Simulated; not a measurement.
Reactions of BrGeH2N (`[NH2][Ge][Br]`).

Program: an electronic-structure code. Geometries: PBE0-D4/def2-TZVP. ΔE: electronic, gas phase. CCSD(T)/CBS adds triple-zeta CCSD(T) − MP2 to the extrapolated MP2 energy (def2 sets, frozen cores). This one scheme is used for every species. DFT in def2-TZVPP. For Br, Ge outer-core shells are correlated without core-valence functions, which leaves a few kJ/mol of doubt a bond. Scalar relativity is left out up to krypton. Each species was taken in one conformer, which may not be the lowest.

```
                                                                                         reaction  CCSD/CBS(def2) (kJ/mol)  ωB97X-V (kJ/mol)
                                         `[NH2][Ge][Br]` + `C=C(O)S` → `[SH][Ge][Br]` + `C=C(N)O`                      -32               -35
                                                    `[NH2][Ge][Br]` + H₂S → `[NH2][Ge][SH]` + HBr                       41                42
                                             `[NH2][Ge][Br]` + `CBCl` → `[NH2][GeH]` + `CB(Cl)Br`                       66                66
                                                  `[NH2][Ge][Br]` + CH₃SH → `C[S][Ge][NH2]` + HBr                       44                46
                                              `[NH2][Ge][Br]` + `CCF` → `C[CH2][Ge][NH2]` + `FBr`                      332               329
                                                        `[NH2][Ge][Br]` + H₂ → `[NH2][GeH]` + HBr                      122               122
`[NH2][Ge][Br]` + `[CH3][Ge]([CH3])([CH3])[Cl]` → `[NH2][Ge][Cl]` + `[CH3][Ge]([CH3])([CH3])[Br]`                       -1                 0
                                                     `[NH2][Ge][Br]` + H₂S → `[SH][Ge][Br]` + NH₃                      -20               -17
                                                     `[NH2][Ge][Br]` + H₂O → `[OH][Ge][Br]` + NH₃                      -17               -23
                                                      `[NH2][Ge][Br]` + H–F → `[F][Ge][Br]` + NH₃                      -34               -45
```

(1) Give the CCSD(T)/CBS values in the same order. (Estimate.)

Largest T1 diagnostic: 0.015, for `[NH2][GeH]`.

Answers

(1) The program gave: -31, 40, 64, 41, 327, 126, -1, -23, -17, -33 kJ/mol.

Wall times of runs on species here (2 to 14 atoms): PBE0-D4/def2-TZVPP single point (24 runs), 0.05 to 5.5 s each on 2 to 4 threads, plus one NVIDIA H100 GPU for 2 of the runs; wB97X-V/def2-TZVPP single point (24 runs), 0.15 to 14 s each on 2 to 4 threads, plus one NVIDIA H100 GPU for 2 of the runs; PBE0-D4/def2-TZVP relaxation (24 runs), 0.15 to 39 s each on 2 to 4 threads, plus one NVIDIA H100 GPU for 3 of the runs; PBE0-D4/def2-TZVP vibrational analysis (23 runs), 0.15 s to 4 min each on 2 to 4 threads, plus one NVIDIA H100 GPU for 2 of the runs. They ran on various AMD EPYC, Arm Neoverse and Intel Xeon processors (where recorded). Some hosts and some GPUs were shared, and the program was a development build.
